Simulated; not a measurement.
Calculated with an electronic-structure code (gas phase, PBE0-D4/def2-TZVP geometries, no zero-point term in ΔE). CCSD(T)/CBS adds triple-zeta CCSD(T) − MP2 to the extrapolated MP2 energy (def2 sets, frozen cores). DFT in def2-TZVPP. Each species was taken in one conformer, which may not be the lowest.

`Cl[SiH2]C[SiH2]Cl` + acetic acid → `CC(=O)O[SiH2]Cl` + `C[SiH2]Cl`  (ligand exchange at the Si–C bond)

`Cl[SiH2]C[SiH2]Cl`:

Cartesian coordinates in Å:
```
Cl -2.678 -1.971 0.253
Si -1.573 -0.236 0.183
C 0.229 -0.646 -0.038
Si 1.366 0.823 -0.145
Cl 3.307 0.184 -0.387
H -1.800 0.489 1.456
H -2.078 0.569 -0.954
H 0.548 -1.275 0.800
H 0.340 -1.238 -0.953
H 1.313 1.628 1.098
H 1.027 1.673 -1.311
```

`CC(=O)O`:

```xyz
8

C    -0.245    0.599    0.710
C     0.274   -0.480   -0.186
O     0.950   -1.412    0.152
O    -0.109   -0.292   -1.463
H     0.118    1.570    0.366
H    -1.335    0.625    0.663
H     0.083    0.416    1.729
H     0.264   -1.025   -1.972
```

`CC(=O)O[SiH2]Cl`:

Cartesian coordinates in Å:
```
C 1.920 0.131 0.486
C 0.571 0.361 -0.105
O 0.276 1.241 -0.875
O -0.350 -0.527 0.300
Si -1.872 -0.250 -0.378
Cl -3.020 -1.741 0.423
H 2.617 0.881 0.122
H 2.268 -0.870 0.221
H 1.853 0.170 1.575
H -2.423 1.039 0.071
H -1.840 -0.436 -1.839
```

`C[SiH2]Cl`:

Cartesian coordinates in Å:
```
C 0.006 0.988 0.211
Si 0.134 -0.820 -0.192
Cl -1.741 -1.676 -0.139
H 0.998 1.448 0.186
H -0.417 1.134 1.207
H -0.630 1.502 -0.513
H 0.974 -1.540 0.795
H 0.677 -1.037 -1.555
```

```
       level  ΔE (kJ/mol)
      B97M-V        -82.6
      B2PLYP        -83.5
        BLYP        -80.9
HF/CBS(def2)        -93.9
```

Question: What does CCSD(T)/CBS give? (Estimate.)

Answer: the program gave: -80.6 kJ/mol. The listed levels differ from it by -2.0, -2.9, -0.3, -13.3 kJ/mol.

Largest T1 diagnostic among the species: 0.015.

At CCSD(T), def2-SVP lies +5.2 kJ/mol from the extrapolated value and def2-TZVPP +0.1 kJ/mol. In def2-TZVPP, CCSD(T) changes the Hartree–Fock value by +11.8 kJ/mol (the triples alone add +1.2 kJ/mol) and MP2 changes it by +11.8 kJ/mol. From BLYP to BHLYP (50 % exact exchange), in def2-TZVPP and without D4, ΔE moves by −6.4 kJ/mol.

CCSD(T)/CBS has its own doubt, a few kJ/mol and more with outer-core shells, so smaller differences from it don't rank the levels.

Wall-clock times of runs on species here (8 to 11 atoms): PBE0-D4/def2-TZVPP single point (4 runs), 1.1 to 13 s each on 2 to 4 threads; B97M-V/def2-TZVPP single point (4 runs), 3.1 to 21 s each on 2 to 4 threads; PBE0-D4/def2-TZVP relaxation (4 runs), 13 to 44 s each on 2 to 4 threads, plus one NVIDIA H100 GPU for one of the runs; PBE0-D4/def2-TZVP vibrational analysis (4 runs), 43 s to 3.6 min each on 2 to 4 threads, plus one NVIDIA H100 GPU for one of the runs. The processor was Arm Neoverse V2 (where recorded). Some hosts and some GPUs were shared, and the program was a development build.
